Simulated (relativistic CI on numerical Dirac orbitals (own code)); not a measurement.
Computed by Dirac-Coulomb-Breit CI, orbitals from a KLI potential per configuration, QED by a radiative potential, unscaled Slater integrals (own radial code, finite nucleus).

CI space: 1s², 1s2s, 1s2p, 1s3s, 1s3p, 1s3d, 1s4s, 1s4p, 1s4d, 1s4f, 1s5s, 1s5p, 1s5d, 1s5f, 1s5g, 1s6s, 1s6p, 1s6d, 2s². Levels of other configurations are missing.

At this charge energies of transitions that change n are usually good to better than 1 %, and those within a shell (Δn = 0) to a few per cent.

Outline of the computed level scheme of Lv CXV. Lowest level of each configuration: 1s² ¹S0 at 0 eV; 1s2p ³P°1 at 169758 eV; 1s2s ³S1 at 169887 eV; 1s3p ³P°1 at 206139 eV; 1s3s ³S1 at 206190 eV; 1s3d ³D2 at 210593 eV; 1s4p ³P°1 at 218128 eV; 1s4s ³S1 at 218150 eV; 1s4d ³D2 at 219959 eV.

Some strong electric-dipole decays among the lowest 27 levels: 1s2p ¹P°1 → 1s² ¹S0 (1.1e+17 s⁻¹); 1s2p ³P°1 → 1s² ¹S0 (7.8e+16 s⁻¹); 1s3p ¹P°1 → 1s² ¹S0 (3.4e+16 s⁻¹); 1s4p ¹P°1 → 1s² ¹S0 (1.5e+16 s⁻¹); 1s3p ³P°1 → 1s² ¹S0 (1.4e+16 s⁻¹); 1s3d ³D2 → 1s2p ³P°1 (1.2e+16 s⁻¹); 1s3d ³D3 → 1s2p ³P°2 (1.1e+16 s⁻¹); 1s3d ¹D2 → 1s2p ¹P°1 (9.8e+15 s⁻¹).

LS names give the leading component of a level, which can be under half, so a name can repeat, a term be missing and a line seem to break the LS rules.

Time and hardware: a run of the calculation behind this took 2 s of wall time on one thread (processor not recorded).
